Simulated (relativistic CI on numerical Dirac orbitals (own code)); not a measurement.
## Inner-shell lines of Bi79+

Computed by Dirac-Coulomb-Breit CI, KLI orbitals optimised for each configuration, QED by a radiative potential, valence Slater integrals scaled by 0.85 (own radial code, finite nucleus).

Configuration list: 1s²2s², 1s2s²2p, 1s2s²3p, 1s²2s2p, 1s2s2p², 1s2s2p3p. Levels of other configurations are missing.

The table holds the strongest lines. The upper levels have an inner-shell vacancy. Auger decay, open to those above the ionisation limit, is not computed, and radiative decays to configurations outside the model are missing too. Absolute energies can be off by a few tenths of a per cent, and at this charge the scaling can make term splittings too narrow, so close lines can change order. LS names give the leading component, which can be well under half, for lower levels too. Brackets number the levels in order of energy.

| λ (Å) | Upper | Lower | A (s⁻¹) | gA (s⁻¹) |
| --- | --- | --- | --- | --- |
| 0.163645 | 1s2s2p² ⁵P1 [8] | 1s²2s2p ³P°1 [3] | 1.91e+16 | 5.74e+16 |
| 0.163578 | 1s2s2p² ⁵P1 [8] | 1s²2s2p ³P°0 [2] | 9.81e+15 | 2.94e+16 |
| 0.163558 | 1s2s2p² ³D3 [12] | 1s²2s2p ³P°2 [4] | 1.93e+16 | 1.35e+17 |
| 0.163555 | 1s2s2p² ⁵P2 [13] | 1s²2s2p ³P°2 [4] | 1.21e+16 | 6.06e+16 |
| 0.163549 | 1s2s2p² ³D2 [15] | 1s²2s2p ¹P°1 [5] | 1.25e+16 | 6.27e+16 |
| 0.163501 | 1s2s²2p ³P°1 [6] | 1s²2s² ¹S0 [1] | 1.98e+16 | 5.95e+16 |
| 0.163451 | 1s2s2p² ³D1 [17] | 1s²2s2p ¹P°1 [5] | 1.56e+16 | 4.68e+16 |
| 0.163401 | 1s2s2p² ³P1 [14] | 1s²2s2p ³P°2 [4] | 1.32e+16 | 3.97e+16 |
| 0.163269 | 1s2s2p² ³P0 [9] | 1s²2s2p ³P°1 [3] | 2.99e+16 | 2.99e+16 |
| 0.16323 | 1s2s2p² ¹D2 [18] | 1s²2s2p ¹P°1 [5] | 6.74e+15 | 3.37e+16 |
| 0.163036 | 1s2s2p² ¹D2 [18] | 1s²2s2p ³P°2 [4] | 5.33e+15 | 2.66e+16 |
| 0.158215 | 1s2s2p² ³P1 [14] | 1s²2s2p ³P°1 [3] | 1.41e+16 | 4.24e+16 |
| 0.158171 | 1s2s2p² ³D2 [15] | 1s²2s2p ³P°1 [3] | 1.99e+16 | 9.96e+16 |
| 0.158153 | 1s2s2p² ³P1 [14] | 1s²2s2p ³P°0 [2] | 1.69e+16 | 5.06e+16 |
| 0.15812 | 1s2s2p² ⁵P3 [20] | 1s²2s2p ³P°2 [4] | 9.11e+15 | 6.37e+16 |
| 0.158105 | 1s2s2p² ³P0 [16] | 1s²2s2p ³P°1 [3] | 3.38e+16 | 3.38e+16 |
| 0.15808 | 1s2s2p² ³D1 [17] | 1s²2s2p ³P°1 [3] | 1.43e+16 | 4.30e+16 |
| 0.158018 | 1s2s2p² ³D1 [17] | 1s²2s2p ³P°0 [2] | 1.69e+16 | 5.06e+16 |
| 0.157951 | 1s2s2p² ¹P1 [23] | 1s²2s2p ¹P°1 [5] | 4.38e+16 | 1.32e+17 |
| 0.15794 | 1s2s²2p ¹P°1 [11] | 1s²2s² ¹S0 [1] | 3.45e+16 | 1.03e+17 |
| 0.157918 | 1s2s2p² ³P2 [21] | 1s²2s2p ³P°2 [4] | 4.07e+16 | 2.03e+17 |
| 0.157873 | 1s2s2p² ¹D2 [18] | 1s²2s2p ³P°1 [3] | 1.19e+16 | 5.97e+16 |
| 0.157842 | 1s2s2p² ³S1 [22] | 1s²2s2p ³P°2 [4] | 2.17e+16 | 6.50e+16 |
| 0.157804 | 1s2s2p² ³P2 [24] | 1s²2s2p ¹P°1 [5] | 1.15e+16 | 5.75e+16 |
| 0.157769 | 1s2s2p² ¹P1 [23] | 1s²2s2p ³P°2 [4] | 7.92e+15 | 2.37e+16 |
| 0.157675 | 1s2s2p² ¹S0 [25] | 1s²2s2p ¹P°1 [5] | 2.38e+16 | 2.38e+16 |
| 0.157623 | 1s2s2p² ³P2 [24] | 1s²2s2p ³P°2 [4] | 5.54e+15 | 2.77e+16 |
| 0.137379 | 1s2s2p3p ³D3 [44] | 1s²2s2p ³P°2 [4] | 4.29e+15 | 3.01e+16 |
| 0.136371 | 1s2s2p3p ³S1 [38] | 1s²2s2p ³P°1 [3] | 7.13e+15 | 2.14e+16 |
| 0.136295 | 1s2s2p3p ³D1 [41] | 1s²2s2p ³P°0 [2] | 8.47e+15 | 2.54e+16 |
| 0.136218 | 1s2s2p3p ³P2 [53] | 1s²2s2p ³P°2 [4] | 5.04e+15 | 2.52e+16 |
| 0.136201 | 1s2s2p3p ⁵P3 [54] | 1s²2s2p ³P°2 [4] | 4.27e+15 | 2.99e+16 |
| 0.136184 | 1s2s2p3p ³P1 [55] | 1s²2s2p ³P°2 [4] | 8.54e+15 | 2.56e+16 |
| 0.136093 | 1s2s²3p ¹P°1 [35] | 1s²2s² ¹S0 [1] | 9.40e+15 | 2.82e+16 |
| 0.136089 | 1s2s2p3p ³D2 [43] | 1s²2s2p ³P°1 [3] | 4.62e+15 | 2.31e+16 |

Timing: the run behind this needed 0.28 s of wall time on one thread (processor not recorded).
